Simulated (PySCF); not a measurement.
Isomers of C7H9N3Si.

All values: PBE0/pcSseg-1 (PySCF) at GFN2-xTB geometries, gas phase, one conformer each.

Question: Rank by HOMO–LUMO gap, highest first.
A. `c1(C)cccc2n1nnc2[SiH3]`
B. `Cc1nnc([SiH3])c(C)c1C#N`
C. `Cn1nnc2ccc([SiH3])cc21`

Answer: C (5.64 eV), A (5.13 eV), B (4.62 eV).

Question: Rank by the lowest Hirshfeld charge on any atom, lowest value first.
A. `CC1=CC=CC2=C([SiH3])N=NN12`
B. `CN1N=NC2=C1C=C([SiH3])C=C2`
C. `CC1=C(C#N)C(C)=C([SiH3])N=N1`

Answer: C (-0.198 e), B (-0.141 e), A (-0.129 e).

All values together:

| SMILES | μ (D) | HOMO (eV) | LUMO (eV) | lowest IAO charge (e) | highest IAO charge (e) | lowest Hirshfeld charge (e) | highest Hirshfeld charge (e) |
| --- | --- | --- | --- | --- | --- | --- | --- |
| Cc1c([SiH3])ccc2cnnn12 | 4.14 | -6.46 | -1.44 | -0.446 (C) | +0.602 (Si) | -0.133 (N) | +0.317 (Si) |
| Cc1cccc2c([SiH3])nnn12 | 4.47 | -6.49 | -1.35 | -0.433 (C) | +0.615 (Si) | -0.129 (N) | +0.310 (Si) |
| Cn1nnc2ccc([SiH3])cc21 | 3.74 | -7.07 | -1.43 | -0.317 (C) | +0.607 (Si) | -0.141 (N) | +0.313 (Si) |
| Cc1nnc([SiH3])c(C)c1C#N | 2.18 | -7.03 | -2.40 | -0.441 (C) | +0.608 (Si) | -0.198 (N) | +0.318 (Si) |
| Cc1cc([SiH3])c2n[nH]nc2c1 | 0.73 | -6.78 | -1.58 | -0.424 (C) | +0.610 (Si) | -0.147 (N) | +0.306 (Si) |

Run times: 5 timed runs behind this (PBE0/pcSseg-1 NMR shielding; inputs of 20 atoms) needed 47 s to 3.1 min of wall time each (median 60 s), on one thread of Arm Neoverse V2 (where recorded). Some hosts were shared, so the times are rough.
